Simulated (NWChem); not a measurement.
Species: BH3OCl2; SMILES of its parts ClBCl.O

```xyz
7

B      0.1853     0.5993     0.0000
H      0.3406     1.7989     0.0000
Cl    -0.5231    -0.0943     1.5497
Cl    -0.5231    -0.0943    -1.5497
O      1.7168    -0.0760     0.0000
H      1.6733    -0.6697     0.7887
H      1.6733    -0.6697    -0.7887
```
Atoms are numbered in this order, from 1.

All runs: NWChem. Pople sets run with spherical d functions. Structure relaxed at the PBE-D3(BJ)/def2-SVP level. Atomic charges in e: unrestrained fits to the electrostatic potential beside Mulliken populations; buried atoms are poorly determined by the fit.

For level B3LYP/def2-SVP:

ESP B1: 0.30
Mulliken B1: 0.11
ESP Cl3: -0.25
ESP Cl4: -0.25
ESP O5: -0.45
Mulliken O5: -0.07

Task: Estimate the same quantities for level Hartree-Fock/6-31G*.

Result: 
- ESP B1 = 0.58
- Mulliken B1 = 0.38
- ESP Cl3 = -0.35
- ESP Cl4 = -0.35
- ESP O5 = -0.60
- Mulliken O5 = -0.85
